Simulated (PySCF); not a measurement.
An unknown gives this computed stick spectrum. Theory: TDDFT B3LYP/def2-SVPD, vertical, gas phase, core orbitals frozen in the response (PySCF 2.14.0, density-fitted response routines). Geometries: PBE0-D3(BJ)/def2-SVP, one conformer each.

```json
{"state": "S1", "ν̃ (cm⁻¹)": "54280", "f": "0.0010", "main configurations (H = HOMO, L = LUMO)": "H→L (94%)"}
{"state": "S2", "ν̃ (cm⁻¹)": "56820", "f": "0.0060", "main configurations (H = HOMO, L = LUMO)": "H→L+1 (88%)"}
{"state": "S3", "ν̃ (cm⁻¹)": "59840", "f": "0.0077", "main configurations (H = HOMO, L = LUMO)": "H→L+2 (62%), H-1→L+1 (15%), H-3→L+1 (10%)"}
{"state": "S4", "ν̃ (cm⁻¹)": "60820", "f": "0.0006", "main configurations (H = HOMO, L = LUMO)": "H→L+2 (29%), H-1→L+1 (26%), H-3→L+1 (11%)"}
{"state": "S5", "ν̃ (cm⁻¹)": "61240", "f": "0.018", "main configurations (H = HOMO, L = LUMO)": "H→L+3 (39%), H-1→L (22%), H-2→L+1 (17%)"}
{"state": "S6", "ν̃ (cm⁻¹)": "61670", "f": "0.020", "main configurations (H = HOMO, L = LUMO)": "H-1→L (66%), H→L+3 (20%)"}
{"state": "S7", "ν̃ (cm⁻¹)": "62380", "f": "0.014", "main configurations (H = HOMO, L = LUMO)": "H-2→L (55%), H-1→L+1 (12%), H-2→L+3 (11%)"}
{"state": "S8", "ν̃ (cm⁻¹)": "63350", "f": "0.025", "main configurations (H = HOMO, L = LUMO)": "H→L+3 (26%), H-2→L+1 (21%), H-2→L (10%)"}
{"state": "S9", "ν̃ (cm⁻¹)": "64640", "f": "0.0004", "main configurations (H = HOMO, L = LUMO)": "H-1→L+1 (23%), H-3→L+1 (22%), H-2→L+1 (20%)"}
{"state": "S10", "ν̃ (cm⁻¹)": "64890", "f": "0.020", "main configurations (H = HOMO, L = LUMO)": "H→L+4 (91%)"}
```

Orbital energies (eV): HOMO-3 -9.74, HOMO-2 -9.25, HOMO-1 -9.14, HOMO -8.32, LUMO -0.49, LUMO+1 -0.33, LUMO+2 0.01.

Problem. Which candidate is it? All have the formula C5H7F2NOSi.
A. `FC([C@]1(CO[SiH2]C1)C#N)F`
B. `N#C[Si@@H]1C[C@@H](F)OC[C@H]1F`
C. `C1[Si@H]([C@H](CO[C@@H]1F)F)C#N`

Solution. A. Its S1, at 6.73 eV, is the highest among the candidates; the nearest of the others has S1 at 6.44 eV. S1 is HOMO→LUMO (94%). Löwdin shares by element: HOMO oxygen 50%, carbon 11% or more, silicon 10%, hydrogen 7% or more (atoms not listed hold the other 21%); LUMO silicon 35%, hydrogen 23% or more, oxygen 10% (atoms not listed hold the other 32%). At the same level the other candidates give, for their lowest levels:
- `N#C[Si@@H]1C[C@@H](F)OC[C@H]1F`: 6.36 eV (f 0.014); 6.65 eV (f 0.007); 6.78 eV (f 0.044); 6.94 eV (f 0.031); 7.05 eV (f 0.019); T1 5.66 eV; HOMO -8.39, LUMO -1.17 eV
- `N#C[Si@@H]1C[C@@H](F)OC[C@@H]1F`: 6.44 eV (f 0.002); 6.75 eV (f 0.035); 6.78 eV (f 0.008); 6.93 eV (f 0.054); 7.00 eV (f 0.010); T1 5.68 eV; HOMO -8.37, LUMO -1.08 eV
Triplets come from the Tamm–Dancoff approximation.

Timing: 3 timed runs behind this (TDDFT B3LYP/def2-SVPD; inputs of 17 atoms) took 4.6 to 10 min of wall time each, on one thread of Arm Neoverse V1 or Intel Xeon 6975P-C. The hosts were shared with other jobs, which can slow a run.
